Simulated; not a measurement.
Exchange energies: the exact (Fock) value of the Kohn-Sham orbitals and density-functional approximations, as 100 (|E| - |E exact|)/|E exact|, negative where the magnitude is too small. Species: Ca [Ar] 4s2; Po+ [Hg] 6p3; Li+ [He]; Be [He] 2s2; Mo [Kr] 4d5 5s1. All-electron calculation, non-relativistic Kohn-Sham, exchange-only LDA, spin-polarised, spherical densities, point nucleus. Program: a radial shooting solver on a logarithmic mesh with Libxc functionals. Every spin shell is full or empty, so the densities are truly spherical. Functionals are evaluated on that one density, not self-consistently.

| functional | Ca | Po+ | Li+ | Be | Mo |
|---|---|---|---|---|---|
| exact (hartree) | -35.0987 | -372.797 | -1.61473 | -2.62267 | -119.645 |
| LDA | -7.34 | -3.74 | -13.89 | -13.15 | -5.15 |
| B88 | +0.04 | +0.04 | -0.19 | -0.15 | +0.09 |
| PBE | -0.47 | -0.36 | -1.35 | -0.95 | -0.38 |
| PBEsol | -3.24 | -1.78 | -5.77 | -5.36 | -2.35 |
| revPBE | -0.13 | -0.28 | +0.12 | +0.33 | -0.22 |
| RPBE | 0.00 | -0.25 | +0.36 | +0.70 | -0.16 |
| WC | -1.40 | -0.63 | -3.41 | -3.07 | -0.87 |
| AM05 | -6.52 | -3.55 | -10.66 | -10.32 | -4.77 |
| SOGGA | -3.27 | -1.79 | -5.99 | -5.51 | -2.37 |
| B86b | +0.13 | -0.03 | -0.39 | -0.08 | +0.07 |
| SCAN | +0.28 | +0.03 | +0.38 | -0.17 | +0.26 |
| MS2 | +0.01 | -0.69 | +0.51 | +0.62 | -0.47 |
| Tao-Mo | -0.22 | -0.85 | +0.51 | +0.66 | -0.70 |

Run times: 5 timed runs behind this took 0.1 to 0.43 s of wall time each (median 0.2 s), on one thread (processor not recorded).
